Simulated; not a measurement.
`[CH3][Y]([OH])[F]` + H₂O → `[OH][Y]([OH])[F]` + CH₄ at 600 K and 1 bar (formal hydrolysis of a Y–C bond).

Calculated with an electronic-structure code (gas phase, PBE0-D4/def2-TZVP geometries, no zero-point term in ΔE). CCSD(T)/CBS is the MP2 limit (def2-TZVPP, def2-QZVPP) plus CCSD(T) − MP2 in def2-TZVPP, frozen cores. This one scheme is used for every species. def2 core potentials past Kr. For Y outer-core shells are correlated without core-valence functions, which leaves a few kJ/mol of doubt a bond. Each species was taken in one conformer, which may not be the lowest.

| species | CCSD(T)/CBS energy (Eh) | H − E (kJ/mol) | S (J/(mol·K)) |
| --- | --- | --- | --- |
| `[CH3][Y]([OH])[F]` | -253.82257 | 183.2 | 460.3 |
| H₂O | -76.37941 | 76.8 | 212.8 |
| `[OH][Y]([OH])[F]` | -289.81664 | 121.6 | 418.0 |
| CH₄ | -40.46206 | 140.4 | 215.7 |

H − E and S are ideal-gas, rigid-rotor, harmonic terms from PBE0-D4/def2-TZVP, for one conformer and one mirror image of each species. 1 Eh = 2625.50 kJ/mol, R = 8.31446 J/(mol·K).

Problem. By hand: ΔE, ΔH, ΔS and ΔG.

Solution. ΔE = (-289.81664) + (-40.46206) − (-253.82257) − (-76.37941) = -0.07672 Eh = -201.4 kJ/mol. Δ(H − E) = 121.6 + 140.4 − 183.2 − 76.8 = 2.0, so ΔH = -199.4 kJ/mol. ΔS = 418.0 + 215.7 − 460.3 − 212.8 = -39.4 J/(mol·K). ΔG = -199.4 − 600 × (-39.4)/1000 = -175.8 kJ/mol.

Problem. By hand: the equilibrium constant, and the temperature at which ΔG would vanish if ΔH and ΔS stayed fixed.

Solution. log₁₀ K = −ΔG/(RT ln 10) = 15.3. ΔG = 0 at ΔH/ΔS = 5061 K, far beyond where these terms or the molecules hold.

ΔH outweighs TΔS. A doubt of 5 kJ/mol in ΔE shifts log₁₀ K by 0.4 here. Other conformers and mirror images would add mixing entropy, several J/(mol·K) or more a flexible species. Modes under 60 cm⁻¹, often nearly free rotors, make the harmonic entropy too high. These are equilibria of isolated gas molecules and say nothing of rates. Largest T1 diagnostic: 0.014 (customary marks: 0.02 for closed shells, 0.045 for open ones).

Wall times of runs on species here (3 to 8 atoms): PBE0-D4/def2-TZVPP single point (4 runs), 0.2 to 2.8 s each on 2 to 4 threads; CCSD(T)/def2-QZVPP single point (2 runs), 1.4 to 4.8 s each on 2 threads; MP2/def2-QZVPP single point (2 runs), 6 to 14 s each on 2 to 4 threads; PBE0-D4/def2-TZVP relaxation (4 runs), 0.8 to 29 s each on 2 to 4 threads; PBE0-D4/def2-TZVP vibrational analysis (4 runs), 0.8 to 89 s each on 2 to 4 threads; CCSD(T)/def2-TZVPP single point (4 runs), 0.3 s to 2.2 min each on 2 to 4 threads. The processor wasn't recorded. The program was a development build.
